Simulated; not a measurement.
Results of a calculation; reference values are marked as such.
Q: These are the eigenvalues of the occupied orbitals of an atom or ion with whole-number occupations (eV). Level of theory: scalar-relativistic Kohn-Sham, r2SCAN, spin-polarised, spherical densities, finite nucleus; meta-GGA in the generalised Kohn-Sham scheme; Fermi nuclear charge, rms radius of each element as measured or else 0.836 A^(1/3) + 0.57 fm (a radial shooting solver on a logarithmic mesh with Libxc functionals).

1s up: -122223.9
1s down: -122223.9
2s up: -27747.91
2s down: -27738.16
2p up: -24098.47
2p down: -24090.17
3s up: -10814.47
3s down: -10802.54
3p up: -9764.472
3p down: -9752.720
3d up: -9002.792

Which element is it, and in what charge state? The configuration may be excited. Open shells, if any, are filled with parallel spins first.

A: Z = 92, uranium, charge +73: U73+ in [Ar] 3d1. The list shows which subshells hold electrons but not how many an open one holds; the 1s level, -4491.6 hartree, gives Z - s = 94.8 by -(Z - s)^2/2, which with screening and relativity narrows Z to a few neighbours, and the depths of the outer levels then fix element, charge and occupations together.

The calculation behind this needed 0.11 s (wall time) on one thread (processor not recorded).
